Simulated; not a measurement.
CHClF4Si, SMILES `F[SiH](Cl)C(F)(F)F`. The species carries charge 0 and has multiplicity 1. All single points use the PBE0-D4/def2-TZVP geometry.

```xyz
8

F    -0.816   -1.790   -0.659
Si    0.040   -0.471   -0.823
Cl    1.991   -0.934   -1.064
C    -0.146    0.521    0.818
F    -1.436    0.825    1.044
F     0.301   -0.150    1.886
F     0.530    1.681    0.757
H    -0.464    0.318   -1.958
```

Question: What is the dipole moment at PBE/def2-TZVPP? (Best estimate.)

Answer: the program gave: 1.41 D, with components (0.14, 0.15, -1.40) D in this frame, pointing from negative to positive charge.

Question: And with r2SCAN, B3LYP, ωB97M-V? (Estimate.)

Answer: Computed: r2SCAN 1.51 D, B3LYP 1.62 D, ωB97M-V 1.63 D.

Question: Give the Mulliken charges with PBE, r2SCAN, ωB97M-V in def2-TZVPP. (An estimate is asked.)

Answer: The calculation gave: 
| atom | PBE | r2SCAN | ωB97M-V |
| --- | --- | --- | --- |
| F1 | -0.25 | -0.29 | -0.28 |
| Si2 | 0.54 | 0.66 | 0.57 |
| Cl3 | -0.16 | -0.19 | -0.15 |
| C4 | 0.30 | 0.38 | 0.35 |
| F5 | -0.13 | -0.17 | -0.17 |
| F6 | -0.12 | -0.16 | -0.16 |
| F7 | -0.13 | -0.17 | -0.16 |
| H8 | -0.05 | -0.06 | -0.01 |

B3LYP here is the variant with VWN-RPA as its local correlation; programs differ in this.

Wall times of runs on this molecule (8 atoms): PBE0-D4/def2-TZVPP single point, 4.1 s; B97M-V/def2-TZVPP single point, 9 s; wB97M-V/def2-TZVPP single point, 14 s; PBE0-D4/def2-TZVP relaxation, 44 s; PBE0-D4/def2-TZVP vibrational analysis, 2.7 min. They ran on 4 threads (processor not recorded). The program was a development build.
